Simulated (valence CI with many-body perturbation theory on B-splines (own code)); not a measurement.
Which ion has this spectrum?

A relativistic CI+MBPT calculation for an atom or ion with 14 electrons gives these levels (eV):

```csv
J,Parity,E,g
0,even,0.0,
1,even,1509.0,1.48
2,even,1521.1,1.14
2,odd,1787.7,1.47
1,odd,1819.4,1.03
2,odd,1827.6,0.75
1,odd,1903.9,0.91
1,even,2113.5,0.46
2,even,2125.0,1.09
2,odd,2167.7,1.27
3,odd,2171.4,1.09
3,even,2447.1,1.32
2,even,2468.4,1.03
2,even,3042.5,1.30
```

The energies are calculated, and their last digits are not significant.

Task: Which is it?
A. Es85+
B. Fm86+
C. Cm82+
D. No88+

Result: A. Es85+, ground level (3s^2 3p1/2^2) J=0.

Cost: the calculation behind this needed 3.5 min on one thread of Arm Neoverse V1. The host was shared with other jobs, which can slow a run.
